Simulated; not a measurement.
One change: `[CH3][W](=[NH])(=[NH])[NH2]` becomes `[CH3][W](=[NH])(=[NH])[F]`.

PBE0-D4/def2-TZVP geometries, multiplicity 1. Each molecule was computed in one conformer, which needn't be the lowest.

Elements past krypton have def2 core potentials.

| property | `[CH3][W](=[NH])(=[NH])[NH2]` |
| --- | --- |
| HOMO energy (PBE/def2-TZVPP) / eV | -6.13 |
| size of the dipole moment (ωB97M-V/def2-TZVPP) / D | 1.45 |
| HOMO–LUMO gap (PBE0/def2-TZVPP) / eV | 6.67 |
| LUMO energy (ωB97M-V/def2-TZVPP) / eV | 1.34 |
| HOMO–LUMO gap (ωB97M-V/def2-TZVPP) / eV | 11.03 |
| LUMO energy (PBE0/def2-TZVPP) / eV | -0.72 |

(1) What does the change do to each property? (Estimate.)

Results:

(1) The program gave:
```tsv
property	`[CH3][W](=[NH])(=[NH])[F]`	shift
HOMO energy (PBE/def2-TZVPP) / eV	-6.58	-0.45
size of the dipole moment (ωB97M-V/def2-TZVPP) / D	1.92	0.47
HOMO–LUMO gap (PBE0/def2-TZVPP) / eV	6.41	-0.26
LUMO energy (ωB97M-V/def2-TZVPP) / eV	0.58	-0.76
HOMO–LUMO gap (ωB97M-V/def2-TZVPP) / eV	10.75	-0.28
LUMO energy (PBE0/def2-TZVPP) / eV	-1.51	-0.79
```

With PBE0 the HOMO falls by 0.53 eV and the LUMO falls by 0.79 eV, so the gap narrows by about 0.26 eV. PBE moves the HOMO by -0.45 eV and ωB97M-V by -0.48 eV. The zero-point energy changes by -61.7 kJ/mol with -6 modes. Dipoles are sizes alone; their direction can turn.

Positive LUMOs are unbound, so they and the gaps depend on the basis.

Wall times of runs on species here (10 to 12 atoms): PBE0-D4/def2-TZVPP single point (2 runs), 3.5 to 3.6 s each; B97M-V/def2-TZVPP single point (2 runs), 12 to 13 s each; PBE0-D4/def2-TZVP relaxation (2 runs), 29 to 39 s each; PBE0-D4/def2-TZVP vibrational analysis (2 runs), 2.7 to 3.1 min each. They ran on 4 threads of Arm Neoverse V1 or Arm Neoverse V2. The hosts were shared with other jobs. The program was a development build.
